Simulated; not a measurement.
Reactions of AlGeH7Si (`[SiH3][AlH][GeH3]`).

Computed with an electronic-structure code on PBE0-D4/def2-TZVP structures; ΔE is electronic, products minus reactants. CCSD(T)/CBS adds triple-zeta CCSD(T) − MP2 to the extrapolated MP2 energy (def2 sets, frozen cores). This one scheme is used for every species. Elements past krypton have def2 core potentials. For Br, Ge, In, Se outer-core shells are correlated without core-valence functions, which leaves a few kJ/mol of doubt a bond. Scalar relativity is left out up to krypton. Each species was taken in one conformer, which may not be the lowest.

Task: Order these by ΔE at CCSD(T)/CBS, lowest first. (Best estimate.)
A. `[SiH3][AlH][GeH3]` + `[NH2][GeH3]` → `[GeH3][NH][GeH3]` + `[AlH2][SiH3]`
B. `[SiH3][AlH][GeH3]` + `SS` → `S[S][GeH3]` + `[AlH2][SiH3]`
C. `[SiH3][AlH][GeH3]` + `C#C[SeH]` → `C#C[Se][SiH3]` + `[AlH2][GeH3]`
D. `[SiH3][AlH][GeH3]` + NH₃ → `[NH2][AlH][SiH3]` + GeH₄
E. `[SiH3][AlH][GeH3]` + HBr → `[SiH3][AlH][Br]` + GeH₄
F. `[SiH3][AlH][GeH3]` + `[OH][In]([OH])[OH]` → `[OH][In]([OH])[O][SiH3]` + `[AlH2][GeH3]`
G. `[SiH3][AlH][GeH3]` + HCl → `[Cl][AlH][GeH3]` + SiH₄

Result: G (-39.3 kcal/mol), E (-34.0 kcal/mol), F (-21.8 kcal/mol), D (-16.8 kcal/mol), C (-13.3 kcal/mol), B (-2.9 kcal/mol), A (+6.2 kcal/mol).

Largest T1 diagnostic: 0.017, for `[OH][In]([OH])[OH]`.

Wall-clock times of runs on species here (2 to 10 atoms): PBE0-D4/def2-TZVP relaxation (19 runs), 0.65 s to 2.2 min each; PBE0-D4/def2-TZVP vibrational analysis (19 runs), 1.5 s to 7.1 min each. They ran on 2 to 4 threads of various AMD EPYC, Arm Neoverse and Intel Xeon processors (where recorded). Some hosts were shared, and the program was a development build.
